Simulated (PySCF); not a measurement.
All values below come from PBE-D3(BJ)/def2-TZVP // TPSS-D3(BJ)/def2-SVP run with PySCF. Isolated molecules, 0 K electronic values unless said otherwise. One relaxed conformer stands for a flexible species; it need not be the lowest. 

Reference species: [Cu(CNH)(CH3)] (neutral, multiplicity 1).

```json
{
  "charge on the central atom (meta-Löwdin)": "0.49 e",
  "charge on the central atom (Mulliken)": "-0.13 e",
  "HOMO–LUMO gap": "2.83 eV"
}
```

After one change: the charge on the central atom (meta-Löwdin) rises by 0.07 e; the charge on the central atom (Mulliken) goes up by 0.44 e; the HOMO–LUMO gap falls by 0.02 eV.

Question: Name the change that produced these shifts. The new species is one of these.
A. [Cu(C2H4)(CH3)]
B. [Cu(NH3)(F)]
C. [Cu(H2O)(F)]
D. [Cu(CO)(H)]

Answer: C, [Cu(H2O)(F)]
